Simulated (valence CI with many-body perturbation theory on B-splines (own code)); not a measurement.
# E1 line list for Ra LXXV

Computed by valence CI with perturbative core correlation (CI+MBPT): four valence electrons over a frozen Dirac-Fock core [Ne], a basis of 11 s, 11 p, 9 d, 7 f, 5 g, 2 h, 1 i functions for each j, with the one-electron correlation potential Σ1 (screened to all orders), the two-electron term Σ2, the three-electron term Σ3, Breit, model QED; selected single and double excitations, second order for the rest (own B-spline code, finite nucleus).

The last digits are not significant, and no measured levels were compared; by estimate large intervals hold to a few tenths of a per cent, small ones and those within an open d or f shell to about a per cent.

Lines 1 to 50 of 268 in falling wavelength, among levels below 2489.0 eV, chosen from the strongest by gf and those to the six lowest levels. Wavelengths and rates use the calculated energies. Electric multipoles are in the length gauge, E1 and E2 with the static RPA response of the core. Weak lines are less certain than strong ones. Lines between different terms over intervals too small for the method are left out, as are lines whose strength nearly cancels. The highest levels of a list are the least certain.

Levels are named by their leading jj configuration (3d3/2^4 stands for four electrons in 3d with j = 3/2), which in mixed levels can hold well under half, so a name can repeat and another be missing. Letters in brackets count levels of one name in rising energy.

```
λ vac (Å)                           Upper                           Lower   A (s⁻¹)  log gf  Branch %
    75.71          (3s 3p1/2 3d3/2^2) J=3              (3s^2 3d3/2^2) J=2  8.89e+09   -1.27       0.1
    68.24          (3s 3p1/2^2 3d3/2) J=2          (3s^2 3p1/2 3d3/2) J=1  1.17e+10   -1.39      13.1
    65.66      (3s 3p1/2 3p3/2 3d3/2) J=4          (3s^2 3p3/2 3d3/2) J=3  1.67e+10   -1.01      24.1
    63.53       (3p1/2^2 3p3/2 3d3/2) J=3  (3s 3p1/2 3p3/2 3d3/2) J=2 [d]  1.23e+10   -1.28       0.4
    60.97  (3s 3p1/2 3p3/2 3d5/2) J=4 [b]          (3s^2 3p3/2 3d5/2) J=3  1.10e+10   -1.26       1.0
    57.82      (3s 3p1/2 3p3/2 3d5/2) J=5          (3s^2 3p3/2 3d5/2) J=4  3.42e+10   -0.72      99.6
    57.58          (3s 3p1/2^2 3p3/2) J=2          (3s^2 3p1/2 3p3/2) J=2  2.10e+10   -1.28      44.2
    57.34          (3s 3p1/2 3p3/2^2) J=3              (3s^2 3p3/2^2) J=2  2.51e+10   -1.06       1.5
    57.21  (3s 3p1/2 3p3/2 3d3/2) J=1 [c]          (3s^2 3p3/2 3d3/2) J=1  2.30e+10   -1.47       0.2
    57.19  (3s 3p1/2 3p3/2 3d3/2) J=2 [c]          (3s^2 3p3/2 3d3/2) J=1  1.22e+10   -1.52       0.1
    56.35  (3s 3p1/2 3p3/2 3d5/2) J=4 [c]          (3s^2 3p3/2 3d5/2) J=3  2.30e+10   -1.01       0.5
    55.47  (3s 3p1/2 3p3/2 3d5/2) J=3 [b]          (3s^2 3p3/2 3d5/2) J=2  3.09e+10   -1.00       1.6
    55.40          (3s 3p1/2^2 3d5/2) J=3          (3s^2 3p1/2 3d5/2) J=3  2.87e+10   -1.03       4.6
    55.16  (3s 3p1/2 3p3/2 3d5/2) J=1 [c]          (3s^2 3p3/2 3d5/2) J=1  3.20e+10   -1.36       1.3
    54.99  (3s 3p1/2 3p3/2 3d3/2) J=3 [c]          (3s^2 3p3/2 3d3/2) J=3  3.48e+10   -0.96       0.3
    54.88  (3s 3p1/2 3p3/2 3d5/2) J=2 [c]          (3s^2 3p3/2 3d5/2) J=1  2.15e+10   -1.31       0.6
    54.83       (3p1/2^2 3p3/2 3d3/2) J=0  (3s 3p1/2 3p3/2 3d3/2) J=1 [b]  6.65e+10   -1.52       3.0
    54.79          (3s 3p1/2^2 3d5/2) J=3          (3s^2 3p1/2 3d5/2) J=2  4.60e+10   -0.84       7.3
    54.76          (3s 3p1/2^2 3p3/2) J=2          (3s^2 3p1/2 3p3/2) J=1  2.66e+10   -1.22      55.8
    54.20       (3p1/2^2 3p3/2 3d3/2) J=1  (3s 3p1/2 3p3/2 3d3/2) J=1 [c]  3.56e+10   -1.33       0.9
    54.17       (3p1/2^2 3p3/2 3d3/2) J=3  (3s 3p1/2 3p3/2 3d3/2) J=3 [c]  3.23e+10   -1.00       1.1
    53.42          (3s 3p1/2^2 3d3/2) J=1          (3s^2 3p1/2 3d3/2) J=2  5.79e+10   -1.13      62.6
    53.22  (3s 3p1/2 3p3/2 3d5/2) J=2 [b]          (3s^2 3p3/2 3d5/2) J=2  2.97e+10   -1.20       1.0
    53.10           (3p1/2^2 3p3/2^2) J=2      (3s 3p1/2 3p3/2^2) J=1 [a]  2.04e+10   -1.37       0.4
    52.52           (3p1/2^2 3p3/2^2) J=2      (3s 3p1/2 3p3/2^2) J=2 [b]  2.74e+10   -1.25       0.6
    52.10  (3s 3p1/2 3p3/2 3d5/2) J=2 [d]          (3s^2 3p3/2 3d5/2) J=1  2.63e+10   -1.27       0.2
    51.73  (3s 3p1/2 3p3/2 3d5/2) J=3 [d]          (3s^2 3p3/2 3d5/2) J=3  3.71e+10   -0.98       0.5
    51.71  (3s 3p1/2 3p3/2 3d5/2) J=2 [c]          (3s^2 3p3/2 3d5/2) J=3  2.93e+10   -1.23       0.8
    51.53          (3s 3p1/2 3d3/2^2) J=2  (3s 3p1/2 3p3/2 3d3/2) J=3 [b]  1.99e+10   -1.40       0.4
    51.34          (3s 3p1/2^2 3d5/2) J=2          (3s^2 3p1/2 3d5/2) J=3  6.44e+10   -0.90       9.5
    51.30          (3s 3p1/2^2 3d3/2) J=2          (3s^2 3p1/2 3d3/2) J=2  4.63e+10   -1.04      51.5
    51.28  (3s 3p1/2 3p3/2 3d5/2) J=4 [b]          (3s^2 3p3/2 3d5/2) J=4  1.52e+10   -1.27       1.3
    50.82          (3s 3p1/2^2 3d5/2) J=2          (3s^2 3p1/2 3d5/2) J=2  1.63e+10   -1.50       2.4
    50.58      (3s 3p1/2 3p3/2^2) J=2 [b]              (3s^2 3p3/2^2) J=2  4.21e+10   -1.09       0.8
    50.33          (3s 3p1/2^2 3p3/2) J=1          (3s^2 3p1/2 3p3/2) J=2  6.73e+10   -1.12       2.4
    50.05      (3s 3p1/2 3p3/2^2) J=1 [a]              (3s^2 3p3/2^2) J=2  3.40e+10   -1.42       0.8
    49.96          (3s 3p1/2 3d3/2^2) J=3  (3s 3p1/2 3p3/2 3d3/2) J=2 [c]  1.26e+10   -1.48       0.1
    49.82          (3s 3p1/2^2 3d3/2) J=1          (3s 3p1/2^2 3p3/2) J=1  2.41e+10   -1.57      26.0
    49.63          (3s 3p1/2 3d3/2^2) J=3  (3s 3p1/2 3p3/2 3d3/2) J=3 [c]  1.57e+10   -1.39       0.2
    49.51  (3s 3p1/2 3p3/2 3d3/2) J=1 [d]          (3s^2 3p3/2 3d3/2) J=2  3.19e+10   -1.45       0.1
    49.47       (3p1/2^2 3p3/2 3d3/2) J=1  (3s 3p1/2 3p3/2 3d3/2) J=2 [b]  2.84e+10   -1.51       0.7
    49.43          (3s 3p1/2 3d3/2^2) J=2  (3s 3p1/2 3p3/2 3d3/2) J=2 [b]  3.79e+10   -1.16       0.8
    49.24  (3s 3p1/2 3p3/2 3d5/2) J=2 [d]          (3s^2 3p3/2 3d5/2) J=3  2.24e+10   -1.39       0.2
    49.15           (3p1/2^2 3p3/2^2) J=0      (3s 3p1/2 3p3/2^2) J=1 [a]  1.29e+11   -1.33       2.2
    48.74      (3s 3p1/2 3d3/2^2) J=1 [a]  (3s 3p1/2 3p3/2 3d3/2) J=2 [d]  3.26e+10   -1.46       0.2
    48.64  (3s 3p1/2 3p3/2 3d5/2) J=3 [c]          (3s^2 3p3/2 3d5/2) J=4  5.24e+10   -0.89       0.7
    48.41       (3p1/2^2 3p3/2 3d3/2) J=1           (3p1/2^2 3p3/2^2) J=0  3.03e+10   -1.50       0.8
    48.17          (3s 3p1/2^2 3p3/2) J=1          (3s^2 3p1/2 3p3/2) J=1  2.55e+10   -1.58       0.9
    47.98  (3s 3p1/2 3p3/2 3d5/2) J=4 [c]          (3s^2 3p3/2 3d5/2) J=4  3.04e+10   -1.02       0.6
    47.97          (3s 3p1/2^2 3d3/2) J=2          (3s 3p1/2^2 3p3/2) J=1  1.48e+10   -1.59      16.5
```

Timing: the calculation behind this took 3 min of wall time on one thread of Arm Neoverse V2. The host was shared with other jobs.
